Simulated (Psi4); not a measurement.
Computed with SAPT0/jun-cc-pVDZ, frozen core (Psi4).

Psi4 input:

```
molecule {
0 1
Al 0.58316098 -0.15748617 -0.46099821
C -0.42051991 -1.61046279 0.38708440
H -0.09219138 -2.60280939 0.07265372
H -1.49069488 -1.52670996 0.17173247
H -0.32605794 -1.56002873 1.47721476
C 0.07729359 1.70322685 -0.11517679
H 0.74680797 2.42682676 -0.58375515
H 0.05577390 1.91174661 0.95937084
H -0.93521132 1.90237753 -0.48272979
H 1.80163900 -0.48668071 -1.42539625
--
0 1
C 0.12219616 -0.94296576 -2.20905145
O 0.15624805 -1.97941155 -2.64496694
units angstrom
symmetry c1
no_reorient
no_com
}
set basis jun-cc-pvdz
set scf_type df
set freeze_core true
energy('sapt0')
```

Part of the output:

```
    SAPT Results
  --------------------------------------------------------------------------------------------------------
    Electrostatics                -87.27816948 [mEh]     -54.76787820 [kcal/mol]    -229.14880239 [kJ/mol]
      Elst10,r                    -87.27816948 [mEh]     -54.76787820 [kcal/mol]    -229.14880239 [kJ/mol]

    Exchange                      189.54077684 [mEh]     118.93863314 [kcal/mol]     497.63924104 [kJ/mol]
      Exch10                      189.54077684 [mEh]     118.93863314 [kcal/mol]     497.63924104 [kJ/mol]
      Exch10(S^2)                 167.66147575 [mEh]     105.20916442 [kcal/mol]     440.19514394 [kJ/mol]

    Induction                     -56.04058122 [mEh]     -35.16599563 [kcal/mol]    -147.13452573 [kJ/mol]
      Ind20,r                    -213.87418580 [mEh]    -134.20807778 [kcal/mol]    -561.52659745 [kJ/mol]
      Exch-Ind20,r                138.22469203 [mEh]      86.73730376 [kcal/mol]     362.90887894 [kJ/mol]
      delta HF,r (2)               19.60891254 [mEh]      12.30477839 [kcal/mol]      51.48319278 [kJ/mol]

    Dispersion                    -23.99350640 [mEh]     -15.05615257 [kcal/mol]     -62.99494237 [kJ/mol]
      Disp20                      -28.20672529 [mEh]     -17.69998734 [kcal/mol]     -74.05674704 [kJ/mol]
      Exch-Disp20                   4.21321889 [mEh]       2.64383477 [kcal/mol]      11.06180467 [kJ/mol]
      Disp20 (SS)                 -14.10336264 [mEh]      -8.84999367 [kcal/mol]     -37.02837352 [kJ/mol]
      Disp20 (OS)                 -14.10336264 [mEh]      -8.84999367 [kcal/mol]     -37.02837352 [kJ/mol]
      Exch-Disp20 (SS)              2.16914272 [mEh]       1.36115761 [kcal/mol]       5.69508344 [kJ/mol]
      Exch-Disp20 (OS)              2.04407616 [mEh]       1.28267716 [kcal/mol]       5.36672123 [kJ/mol]

  Total HF                         46.22202614 [mEh]      29.00475930 [kcal/mol]     121.35591292 [kJ/mol]
  Total SAPT0                      22.22851974 [mEh]      13.94860673 [kcal/mol]      58.36097055 [kJ/mol]
```
